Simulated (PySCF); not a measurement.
(E)-2-chloro-1,3,3-trifluoroprop-1-ene (C3H2ClF3), SMILES F/C=C(/Cl)C(F)F. Atoms are numbered in the order given.

```xyz
9

F      0.8781    -2.1214     0.3899
C      1.2293    -0.8447     0.3313
C      0.3983     0.1367    -0.0378
Cl     0.9865     1.7764    -0.0548
C     -1.0485     0.0098    -0.4425
F     -1.3922    -1.2836    -0.6286
F     -1.8496     0.5249     0.5267
H      2.2707    -0.6597     0.6092
H     -1.2421     0.5695    -1.3752
```
Charge 0, spin multiplicity 1.

Geometry optimised at B3LYP-D3(BJ)/def2-SVP. One conformer was computed; it need not be the lowest.

These are PBE/def2-TZVP (PySCF) values and carry that method's errors.

Atomic charges (e):

```csv
atom,IAO,meta-Löwdin
F1,-0.22,-0.21
C2,0.14,0.16
C3,-0.12,-0.09
Cl4,0.01,-0.02
C5,0.42,0.42
F6,-0.27,-0.26
F7,-0.28,-0.27
H8,0.17,0.14
H9,0.15,0.12
```

Computed Mayer and Wiberg (Löwdin basis) orders of the bonds:
```tsv
bond	Mayer	Wiberg
F1–C2	1.15	1.82
C2–C3	1.76	1.98
C3–Cl4	1.03	1.65
C3–C5	0.94	1.18
C5–F6	1.15	1.76
C5–F7	1.12	1.74
C2–H8	0.98	0.86
C5–H9	0.97	0.85
```
